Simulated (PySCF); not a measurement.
**Question.** Give a PBE0-D3(BJ)/def2-SVP geometry of `B[c-]12->[Hf+]345([Cl])([Cl])([Cl])<-[cH]([cH]->3[cH]->41)[cH]->52` (Hf(C5H4BH2)Cl3). (Singlet state.)

**Answer.** 
```xyz
16
C5H6BCl3Hf angstrom
Hf    -0.0953    0.3444   -1.4637
C      0.3101   -0.6715    0.7520
B      1.0351   -2.0276    0.7632
C     -1.1079   -0.4488    0.6750
C     -1.3524    0.9325    0.6516
C     -0.0941    1.6049    0.7304
C      0.9140    0.6314    0.8020
H      2.2402   -2.0624    0.8146
H      0.3933   -3.0488    0.7341
H     -1.8590   -1.2361    0.6152
H     -2.3251    1.4175    0.5706
H      0.0469    2.6858    0.7203
H      1.9857    0.8193    0.8594
Cl     2.1190    0.3380   -2.2508
Cl    -1.1291    2.2112   -2.4501
Cl    -1.1157   -1.5237   -2.4573
```

Orientation and origin are arbitrary. Atoms count from 1 in this order. The C–C distances run from 1.403 Å (C4–C5) to 1.438 Å (C2–C4), a spread of 0.035 Å. Hf1 (hafnium bonded to 5 C and 3 Cl) has angles from 32.4° to 140.8°. All 3 Cl–Hf bonds measure 2.349 to 2.351 Å. The C–Hf distances run from 2.471 Å (Hf1–C2) to 2.530 Å (Hf1–C6), a spread of 0.059 Å.

Bonds between heavy atoms (Å): Hf1–C2 2.471, Hf1–C4 2.496, Hf1–C5 2.530, Hf1–C6 2.530, Hf1–C7 2.497, Hf1–Cl14 2.350, Hf1–Cl15 2.351, Hf1–Cl16 2.349, C2–B3 1.538, C2–C4 1.438, C2–C7 1.437, C4–C5 1.403, C5–C6 1.429, C6–C7 1.403.

Level of theory: PBE0-D3(BJ)/def2-SVP geometry optimisation, gas phase, def2 core potentials past Kr in PySCF.

Point group: near Cs, missed by 0.14 Å at most; the miss may be what the optimiser left on a soft mode. PBE0-D3(BJ)/def2-SVP frequencies: not computed here. Torsions: Hf1–C2–B3–H 89° and -91°, Hf1–C2–C4–Hf1 0°, Hf1–C2–C7–Hf1 0°, Hf1–C4–C5–Hf1 0°, Hf1–C5–C6–Hf1 0°.

The PBE0-D3(BJ)/def2-SVP geometry optimisation behind this (16 atoms in its input) took 7 min on one thread of Arm Neoverse V1, with a peak memory of 1.3 GiB. The host was shared, so the time is rough.
